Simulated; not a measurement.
Question: Coulomb parameter of the 5f shell of the nobelium ion No+ in the model configuration [Rn] 5f12 7s1 7p2, as a second difference U = [E(n + 0.25) + E(n - 0.25) - 2 E(n)] / (0.25)^2 with all orbitals relaxed. "Bare": the charge of the atom changes with n. "Screened": the 7p shell takes up the change at fixed total charge, which measures U(5f,5f) + U(7p,7p) - 2 U(5f,7p). Method: Dirac Kohn-Sham, PBE, spin-unpolarised, spherical densities, point nucleus; open shells are shared between the two j in proportion to 2j + 1; computed with a radial shooting solver on a logarithmic mesh with Libxc functionals. Estimate both.

Answer: U(bare) = 14.855 eV, U(screened by 7p) = 7.097 eV, against the Slater integral F0(5f,5f) = 24.816 eV with frozen orbitals.

Run times: 5 timed runs behind this needed 0.26 s of wall time each, on one thread (processor not recorded).
